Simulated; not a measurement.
Reactions of CH$_{4}$N$_{2}$S, SMILES `NC(N)=S`.

Isolated molecules relaxed with PBE0-D4/def2-TZVP; ΔE leaves out vibrations. CBS: MP2 limit from def2 TZ/QZ plus the TZ coupled-cluster correction, frozen cores. This one scheme is used for every species, atoms too. Open shells (•) are unrestricted, without spin–orbit coupling. Spin–orbit coupling would lower the free atoms: a little for C, S. Bonds to Se are less sure, by a few kJ/mol each and by 10 to 20 or more in all where they break to atoms, as the def2 sets lack core-valence functions. Scalar relativity is left out up to krypton. One conformer a species, not always the lowest.

```
                                          reaction  CCSD/CBS(def2) (kJ/mol)
`NC(N)=S` + `[OH][AlH2]` → `NC(=S)[O][AlH2]` + NH₃                       36
                 `NC(N)=S` → C• + 4 H• + 2 N• + S•                     2850
           `NC(N)=S` + `CCO` → `CC(O)C(N)=S` + NH₃                       -6
            `NC(N)=S` + H₂Se → `NC(=S)[SeH]` + NH₃                       29
```

Task: Give the CCSD(T)/CBS values in the same order. (An estimate is asked.)

Result: Computed: 35, 2915, -11, 22 kJ/mol.

Largest T1 diagnostic: 0.017, for `NC(=S)[O][AlH2]`.

Wall times of runs on species here: PBE0-D4/def2-TZVP vibrational analysis (6 runs), 4.5 s to 2.3 min each. They ran on 2 threads of AMD EPYC 7R13 or Arm Neoverse V1 (where recorded). Some shared hosts; development build.
